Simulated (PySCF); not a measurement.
## Two-component Hartree-Fock for Fr⁸²⁺ (francium, charge +82)

Start: [He] 2s2 2p1; 2p3/2 filled at m_j = +3/2. Calculated with PySCF 2.14 in an uncontracted even-tempered set (16 s from 78 bohr⁻², ratio 2.4; 13 p from 100 bohr⁻², ratio 2.4; 5 d from 320 bohr⁻², ratio 2.6; 4 f from 480 bohr⁻², ratio 2.6): generalised Hartree-Fock with the X2C-1e Hamiltonian and a Gaussian nucleus; one run each with spin-orbit coupling (SO) screened by Boettger's factors, then bare. This is a chosen level, not necessarily the ground level.

| spinor shell | electrons | ε, screened SO (eV) | ε, bare SO (eV) | weight of nominal j (bare SO) | rms radius, bare SO (bohr) |
| --- | --- | --- | --- | --- | --- |
| 1s1/2 | 2 | -112426.1 | -112426.6 | 1.000 | 0.0165 |
| 2s1/2 | 2 | -27925.7 | -27925.9 | 1.000 | 0.0648 |
| 2p3/2 | 1 | -24489.4 | -24471.4 | 1.000 | 0.0621 |

```json
{"quantity": "E (hartree)", "screened SO": "-11457.16643", "bare SO": "-11456.50534"}
{"quantity": "M_J", "screened SO": "3/2", "bare SO": "3/2"}
{"quantity": "⟨J²⟩", "screened SO": "3.750", "bare SO": "3.750"}
{"quantity": "⟨L²⟩", "screened SO": "2.000", "bare SO": "2.000"}
{"quantity": "⟨S²⟩", "screened SO": "0.750", "bare SO": "0.750"}
```

Each row is a mean over spinors that exchange with the open shell spreads, by up to 81.055 eV (2s1/2).

Breit and QED terms are absent; they matter most for the inner s and p1/2 levels.

Densities and radii are taken from the X2C orbitals without a picture-change correction, which distorts them close to the nucleus.
